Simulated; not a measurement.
Reactions of ClFH4OSSi2, SMILES `O[SiH](F)S[SiH2]Cl`.

Calculated with an electronic-structure code (gas phase, PBE0-D4/def2-TZVP geometries, no zero-point term in ΔE). CBS: MP2 limit from def2 TZ/QZ plus the TZ coupled-cluster correction, frozen cores. This one scheme is used for every species. Double bonds are as drawn, so ΔE can hold a change between cis and trans. DFT in def2-TZVPP. def2 core potentials past Kr. For Ge, Te outer-core shells are correlated without core-valence functions, which leaves a few kJ/mol of doubt a bond. Scalar relativity is left out up to krypton. Each species was taken in one conformer, which may not be the lowest.

```tsv
reaction	HF/CBS(def2) (kJ/mol)	r2SCAN-D4 (kJ/mol)	CCSD(T)/CBS(def2) (kJ/mol)
`O[SiH](F)S[SiH2]Cl` + H–F → `O[SiH](F)F` + `S[SiH2]Cl`	-124	-90	-88
`O[SiH](F)S[SiH2]Cl` + `C=C` → `C=C[SiH](F)S[SiH2]Cl` + H₂O	125	102	98
`O[SiH](F)S[SiH2]Cl` + H–F → `F[SiH2]Cl` + `O[SiH](F)S`	-104	-73	-70
`O[SiH](F)S[SiH2]Cl` + `CCO` → `CCO[SiH2]Cl` + `O[SiH](F)S`	-62	-39	-41
`O[SiH](F)S[SiH2]Cl` + `N=C=O` → `O=C=N[SiH2]Cl` + `O[SiH](F)S`	-54	-23	-27
`O[SiH](F)S[SiH2]Cl` + CH₃OH → `CO[SiH](F)S[SiH2]Cl` + H₂O	3	1	-4
`O[SiH](F)S[SiH2]Cl` + `FCS` → `FCS[SiH2]Cl` + `O[SiH](F)S`	8	8	8
`O[SiH](F)S[SiH2]Cl` + `B[CH]([SiH3])[GeH3]` → `BC([SiH3])[SiH2]Cl` + `O[SiH](F)[S][GeH3]`	-10	-4	1
`O[SiH](F)S[SiH2]Cl` + `O[SiH](O)/C=[CH]\[GeH3]` → `O[SiH](O)/C=C\[SiH2]Cl` + `O[SiH](F)[S][GeH3]`	-13	-7	-5
`O[SiH](F)S[SiH2]Cl` + H₂Te → `O[SiH](F)[TeH]` + `S[SiH2]Cl`	15	17	14
```

Largest T1 diagnostic: 0.018, for `N=C=O`.

Wall times of runs on species here (2 to 14 atoms): PBE0-D4/def2-TZVPP single point (24 runs), 0.15 to 8.5 s each on 2 to 4 threads, plus one NVIDIA H100 GPU for 5 of the runs; PBE0-D4/def2-TZVP vibrational analysis (16 runs), 0.8 s to 5.1 min each on 2 to 4 threads. They ran on various AMD EPYC, Arm Neoverse and Intel Xeon processors (where recorded). Some hosts and some GPUs were shared with other jobs. The program was a development build.
